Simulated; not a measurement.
Neutral einsteinium: order these configurations by energy. Calculated with a radial shooting solver on a logarithmic mesh with Libxc functionals: scalar-relativistic Kohn-Sham, LDA (Slater exchange, Perdew-Wang correlation), spin-polarised, spherical densities, finite nucleus; Fermi nuclear charge, rms radius of each element as measured or else 0.836 A^(1/3) + 0.57 fm. Open shells are filled with parallel spins first. [Rn] 5f10 6d1 7s2; [Rn] 5f10 7s2 7p1; [Rn] 5f11 6d1 7s1; [Rn] 5f11 7s1 7p1; [Rn] 5f11 7s2.

Answer. From the lowest, in eV above it: [Rn] 5f11 7s2 0.000; [Rn] 5f11 6d1 7s1 2.803; [Rn] 5f11 7s1 7p1 2.947; [Rn] 5f10 6d1 7s2 4.332; [Rn] 5f10 7s2 7p1 5.664.

Cost: 5 timed runs behind this took 0.27 to 2.9 s of wall time each (median 0.28 s), on one thread (processor not recorded).
